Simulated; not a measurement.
Reactions of C$_{2}$H$_{5}$NTe, SMILES `C=C(N)[TeH]`.

Isolated molecules relaxed with PBE0-D4/def2-TZVP; ΔE leaves out vibrations. CBS: MP2 limit from def2 TZ/QZ plus the TZ coupled-cluster correction, frozen cores. This one scheme is used for every species. Functionals use def2-TZVPP. B3LYP here is the variant with VWN-RPA as its local correlation; programs differ in this. def2 core potentials past Kr. For Br, I, Te outer-core shells are correlated without core-valence functions, which leaves a few kJ/mol of doubt a bond. Scalar relativity is left out up to krypton. One conformer a species, not always the lowest.

```tsv
reaction	CCSD(T)/CBS(def2) (kJ/mol)
`C=C(N)[TeH]` + `C[CH2][AlH][I]` → `C[CH2][AlH][TeH]` + `C=C(N)I`	48
`C=C(N)[TeH]` + HCl → `C=C(N)Cl` + H₂Te	25
`C=C(N)[TeH]` + `NC1=NC1F` → `FC1N=C1[TeH]` + `C=C(N)N`	?
`C=C(N)[TeH]` + HBr → `C=C(N)Br` + H₂Te	22
```

Q: Fill in the missing values. (Estimate.)

A: Computed: `C=C(N)[TeH]` + `NC1=NC1F` → `FC1N=C1[TeH]` + `C=C(N)N`: +5.3 kJ/mol.

Largest T1 diagnostic: 0.013, for `NC1=NC1F`.

Wall-clock times of runs on species here: PBE0-D4/def2-TZVP vibrational analysis (9 runs), 1.5 s to 2.6 min each. They ran on 2 to 4 threads of various AMD EPYC, Arm Neoverse and Intel Xeon processors (where recorded). Some shared hosts; development build.
